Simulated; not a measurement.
Molecule: sum formula GeH4Te4, charge 0, multiplicity 1. SMILES: [TeH][Ge]([TeH])([TeH])[TeH]
Structure (B3LYP-D3(BJ)/def2-TZVP minimum search):
```xyz
9

Te     0.2770     2.0565    -1.6251
Ge    -0.0251     0.0315    -0.0413
Te    -1.7917     0.4375     1.8049
Te    -0.6988    -2.1775    -1.2153
Te     2.2576    -0.3728     1.1082
H     -1.2615     1.8766    -2.2341
H     -1.2523     1.9891     2.0724
H     -2.0144    -1.4571    -1.9383
H      3.0408    -0.4881    -0.3572
```

Quantity: vertical ionisation energy (to the doublet state of charge +1; each state is the SCF solution reached for its spin), in eV. Correlated levels leave the core frozen unless marked. UHF or UKS for open shells. Spin-orbit coupling is left out. The frozen core is the preceding noble-gas configuration, with the filled d and f shells of earlier blocks. Past Kr the def2 sets carry scalar-relativistic core potentials. CBS marks a two-point X^-3 extrapolation of the correlation energy; Hartree-Fock from the larger set. The bracket is a focal-point correction in the basis named.

| level | program | vertical ionisation energy (eV) |
|---|---|---|
| RI-HF/def2-QZVPPD | unnamed code | 7.46 |

Q: Estimate the value at RI-MP2/CBS(def2-TZVPPD,def2-QZVPPD)+[CCSD(T)-MP2]/def2-TZVPPD as computed with an electronic-structure code.

A: 8.33 eV, so RI-HF/def2-QZVPPD differs from it by -0.87 eV.
